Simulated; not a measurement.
Reactions of `[AlH2][NH][SiH2][GeH3]`.

Calculated with an electronic-structure code (gas phase, PBE0-D4/def2-TZVP geometries, no zero-point term in ΔE). CBS: MP2 limit from def2 TZ/QZ plus the TZ coupled-cluster correction, frozen cores. This one scheme is used for every species. Functionals use def2-TZVPP. def2 core potentials past Kr. For Ge, Se, Sn outer-core shells are correlated without core-valence functions, which leaves a few kJ/mol of doubt a bond. Scalar relativity is left out up to krypton. Each species was taken in one conformer, which may not be the lowest.

```
                                                                                 reaction  CCSD(T)/CBS(def2) (kJ/mol)
             `[AlH2][NH][SiH2][GeH3]` + `[SiH3]S` → `S[SiH2][SiH2][GeH3]` + `[NH2][AlH2]`                          38
            `[AlH2][NH][SiH2][GeH3]` + `[SH][SnH3]` → `[AlH2][S][SnH3]` + `N[SiH2][GeH3]`                         -22
                      `[AlH2][NH][SiH2][GeH3]` + NH₃ → `[NH2][GeH3]` + `[AlH2][NH][SiH3]`                          20
                     `[AlH2][NH][SiH2][GeH3]` + `C#CF` → `FC#[C][AlH2]` + `N[SiH2][GeH3]`                           ?
`[AlH2][NH][SiH2][GeH3]` + `N[SiH2]O[SiH3]` → `N[SiH2][GeH3]` + `[AlH2][NH][SiH2]O[SiH3]`                           3
                        `[AlH2][NH][SiH2][GeH3]` + HCl → `Cl[SiH2][GeH3]` + `[NH2][AlH2]`                         -41
        `[AlH2][NH][SiH2][GeH3]` + `CN[SiH3]` → `C[N]([SiH3])[GeH3]` + `[AlH2][NH][SiH3]`                           4
                            `[AlH2][NH][SiH2][GeH3]` + `BC` → `BC[SiH2][NH][AlH2]` + GeH₄                          -5
             `[AlH2][NH][SiH2][GeH3]` + `O=C[SeH]` → `O=C[Se][GeH3]` + `[AlH2][NH][SiH3]`                           ?
           `[AlH2][NH][SiH2][GeH3]` + `OC(F)Cl` → `F[SiH2][NH][AlH2]` + `O[CH](Cl)[GeH3]`                           ?
```

Q: Fill in the missing values. (An estimate is asked.)

A: The calculation gave: `[AlH2][NH][SiH2][GeH3]` + `C#CF` → `FC#[C][AlH2]` + `N[SiH2][GeH3]`: +36.4 kJ/mol; `[AlH2][NH][SiH2][GeH3]` + `O=C[SeH]` → `O=C[Se][GeH3]` + `[AlH2][NH][SiH3]`: -53.5 kJ/mol; `[AlH2][NH][SiH2][GeH3]` + `OC(F)Cl` → `F[SiH2][NH][AlH2]` + `O[CH](Cl)[GeH3]`: -162.8 kJ/mol.

Largest T1 diagnostic: 0.015, for `O=C[SeH]`.

Wall times of runs on species here (2 to 14 atoms): PBE0-D4/def2-TZVPP single point (26 runs), 0.2 to 20 s each; PBE0-D4/def2-TZVP relaxation (26 runs), 0.65 s to 3 min each; CCSD(T)/def2-TZVPP single point (26 runs), 0.25 s to 13 min each; PBE0-D4/def2-TZVP vibrational analysis (23 runs), 1.5 s to 9.5 min each. They ran on 2 to 4 threads of various AMD EPYC, Arm Neoverse and Intel Xeon processors (where recorded). Some hosts were shared, and the program was a development build.
